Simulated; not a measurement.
A set of 12 reactions (ligand exchange), with CCSD(T)/CBS values in kJ/mol:

```
                                                                      reaction      ΔE
`O[SiH2][SiH]([SiH3])S` + `N[SiH](O)F` → `O[SiH2]N[SiH](O)F` + `[SiH3][SiH2]S`   -73.1
        `O[SiH](F)O[SiH2]F` + `[OH][GeH3]` → `O[SiH](F)[O][GeH3]` + `O[SiH2]F`    -5.1
        `C[NH][Zr]([OH])([OH])[OH]` + H–F → `[OH][Zr]([OH])([OH])[F]` + CH₃NH₂  -118.4
           `B[SiH2][CH2][AlH][CH3]` + `CCO` → `B[SiH2]OCC` + `[CH3][AlH][CH3]`   -74.4
    `C[B]([AlH2])[GeH3]` + `C1N[SiH2]1` → `[AlH2][N]1C[SiH2]1` + `C[BH][GeH3]`  -142.6
                       `BO[SiH2]B` + `OC[SiH2]Cl` → `BOC[SiH2]Cl` + `BO[SiH3]`  -172.8
     `NC([SiH3])[SiH2]Cl` + `CO[SiH](N)O` → `CO[SiH](N)O[SiH3]` + `NC[SiH2]Cl`  -113.5
                      `CC(=O)[SiH3]` + `[OH][MgH]` → `[MgH][O][SiH3]` + `CC=O`  -144.6
                                      `C[SiH2]SSC` + HBr → `C[SiH2]Br` + `CSS`   -33.9
         `CC([SiH3])[TeH]` + `N[CH2][GeH3]` → `[SiH3]N[CH2][GeH3]` + `CC[TeH]`   -45.2
              `[F][AlH][GeH3]` + `N[SiH2]S` → `N[SiH2][S][GeH3]` + `[F][AlH2]`   -23.9
       `[CH3][GaH][GeH2][C]#N` + `N=C=O` → `[CH3][GaH][N]=C=O` + `N#[C][GeH3]`   -52.7
```

Program: an electronic-structure code. Geometries: PBE0-D4/def2-TZVP. ΔE: electronic, gas phase. CCSD(T)/CBS adds triple-zeta CCSD(T) − MP2 to the extrapolated MP2 energy (def2 sets, frozen cores). This one scheme is used for every species. Functionals use def2-TZVPP. B3LYP here is the variant with VWN-RPA as its local correlation; programs differ in this. def2 core potentials past Kr. For Br, Ga, Ge, Mg, Te, Zr outer-core shells are correlated without core-valence functions, which leaves a few kJ/mol of doubt a bond. Scalar relativity is left out up to krypton. Each species was taken in one conformer, which may not be the lowest.

Q: Give the mean, mean absolute and largest difference (level minus CCSD(T)/CBS, kJ/mol) for: PBE-D4, B3LYP-D4, ωB97X-V, B2PLYP, PBE, r2SCAN, PBE0, B3LYP, HF/def2-TZVPP, MP2/def2-TZVPP, SCS-MP2/def2-TZVPP, CCSD(T)/def2-TZVPP, MP2/def2-QZVPP, HF/CBS(def2). (An estimate is asked.)

A: Computed: 
```
             level   mean  mean absolute  largest
            PBE-D4   10.7           11.3     20.7
          B3LYP-D4   -1.0            3.8     -7.5
           ωB97X-V   -1.7            2.8    -15.5
            B2PLYP   -5.3            5.7    -11.3
               PBE    8.5           10.4     18.2
            r2SCAN    0.6            3.8    -13.6
              PBE0    4.3            7.1     11.8
             B3LYP   -4.6            6.7    -17.7
     HF/def2-TZVPP  -19.3           19.6    -32.4
    MP2/def2-TZVPP   -3.7            4.9    -11.9
SCS-MP2/def2-TZVPP   -6.8            6.8    -12.2
CCSD(T)/def2-TZVPP   -0.9            1.5     -3.4
    MP2/def2-QZVPP   -3.5            4.3    -11.7
      HF/CBS(def2)  -20.4           21.0    -33.7
```

The largest T1 diagnostic in the set is 0.018, for `N=C=O` (customary mark 0.02).

CCSD(T)/CBS is a level of theory with its own doubt, and the functionals carry their triple-zeta basis error, so these figures describe this set and don't rank the functionals.

Wall-clock times of runs on species here (2 to 15 atoms): PBE-D4/def2-TZVPP single point (48 runs), 0.2 to 15 s each on 2 to 8 threads, plus one NVIDIA H100 GPU for 4 of the runs; B3LYP-D4/def2-TZVPP single point (48 runs), 0.25 to 17 s each on 2 to 8 threads, plus one NVIDIA H100 GPU for 4 of the runs; wB97X-V/def2-TZVPP single point (48 runs), 0.4 to 20 s each on 2 to 8 threads, plus one NVIDIA H100 GPU for 4 of the runs; MP2/def2-QZVPP single point (40 runs), 4.2 to 70 s each on 2 to 8 threads, plus one NVIDIA H100 GPU for 4 of the runs; PBE0-D4/def2-TZVP relaxation (48 runs), 0.76 s to 3.9 min each on 2 to 8 threads, plus one NVIDIA H100 GPU for 4 of the runs; PBE0-D4/def2-TZVP vibrational analysis (39 runs), 1.2 s to 6.4 min each on 2 to 8 threads, plus one NVIDIA H100 GPU for one of the runs. They ran on various AMD EPYC, Arm Neoverse and Intel Xeon processors (where recorded). Some hosts and some GPUs were shared, and the program was a development build.
